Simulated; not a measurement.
GaH2(nPr) (C3H9Ga). The state is a singlet with charge 0. Geometry PBE0-D4/def2-SVP, basis def2-TZVP.

```json
{"run": "A", "HOMO (eV)": "-6.66", "LUMO (eV)": "-2.21"}
{"run": "B", "HOMO (eV)": "-6.33", "LUMO (eV)": "-2.24"}
{"run": "C", "HOMO (eV)": "-6.57", "LUMO (eV)": "-1.94"}
{"run": "D", "HOMO (eV)": "-9.70", "LUMO (eV)": "0.23"}
{"run": "E", "HOMO (eV)": "-7.51", "LUMO (eV)": "-1.42"}
```

Another isomer (singlet) lies 0.82 eV lower at PBE0-D4/def2-TZVP; other spin states weren't run for this one.

Q: The runs used B97M-V, PBE, PBE0, r2SCAN, ωB97M-V. Estimate which is which.

A: A B97M-V (0 % exact exchange); B PBE (0 % exact exchange); C r2SCAN (0 % exact exchange); D ωB97M-V (range-separated); E PBE0 (25 % exact exchange). Exact exchange lowers occupied and raises empty levels; among semilocal functionals meta-GGAs tend to open the gap a little, and such runs are hard to tell apart. The gap grows from 4.09 eV (PBE) to 9.93 eV (ωB97M-V).

Timing: 5 timed runs behind this (inputs of 13 atoms) took 2.7 to 10 s of wall time each (median 4.1 s), on 2 threads of Intel Xeon Platinum 8488C. The hosts were shared, and the program was a development build.
